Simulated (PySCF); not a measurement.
Geometry:
| atom | x (Å) | y (Å) | z (Å) |
| --- | --- | --- | --- |
| In1 | -0.240 | 1.047 | 1.712 |
| Cl2 | 1.345 | -0.476 | 2.554 |
| Cl3 | -1.226 | 2.822 | 2.855 |
| S4 | -2.041 | -0.372 | 0.579 |
| C5 | -1.261 | -2.028 | 0.581 |
| In6 | -1.097 | 0.663 | -1.565 |
| Cl7 | -2.648 | 2.184 | -2.408 |
| Cl8 | -0.106 | -1.145 | -2.696 |
| S9 | 0.829 | 1.917 | -0.447 |
| C10 | 2.233 | 0.765 | -0.678 |
| H11 | -0.177 | -1.966 | 0.743 |
| H12 | -1.719 | -2.592 | 1.403 |
| H13 | -1.472 | -2.514 | -0.379 |
| H14 | 2.875 | 1.203 | -1.452 |
| H15 | 2.779 | 0.683 | 0.270 |
| H16 | 1.891 | -0.225 | -1.004 |

Geometry: PBE0-D3(BJ)/def2-SVP; GIAO shifts from PySCF 2.14.0 with density-fitted response routines, gas phase, scalar relativity only through the core potential, averaged over equivalent atoms.

At B3LYP/pcSseg-1 (def2-TZVP on In) (308 basis functions, 3.4 min wall time on 1 thread of an Arm Neoverse N1, shared host):
| atoms | δ (ppm) |
| --- | --- |
| Cl2/Cl3/Cl7/Cl8 | -17.0 |
| S4/S9 | -23.5 |
| C5/C10 | 17.8 |
| H11/H12/H13/H14/H15/H16 | 2.62 |

Chemical shifts δ = σref − σ; ³⁵Cl (930.46 ppm) vs HCl; CS2 for ³³S (485.41 ppm); ¹³C (179.24 ppm) and ¹H (31.38 ppm) against TMS, all at this level.

Task: What do these become at PBE0/pcSseg-1 (def2-TZVP on In)?

Result: 
```csv
atoms,δ at PBE0/pcSseg-1 (def2-TZVP on In),change
Cl2/Cl3/Cl7/Cl8,-28.4,-11.4
S4/S9,-58.0,-34.5
C5/C10,16.6,-1.2
H11/H12/H13/H14/H15/H16,2.60,-0.02
```

δ = σ(ref) − σ, references computed at the same level: ³⁵Cl (σ = 943.27 ppm) against HCl; CS2 for ³³S (σ = 495.66 ppm); ¹³C (σ = 184.41 ppm) and ¹H (σ = 31.27 ppm) against TMS.

The largest change is at S4/S9 (sulfur bonded to C, 2 In). Cost: 308 basis functions, 3.5 min wall time on 1 thread of an Arm Neoverse N1, shared host.

In is described by an effective core potential, so it has no shielding of its own here; spin–orbit effects on the atoms bonded to it, which can be large, are absent, and the values of these neighbours are rough. The averaged Cl atoms aren't alike in the static structure (σ from 909 to 986 ppm); the average presumes fast exchange among these sites.
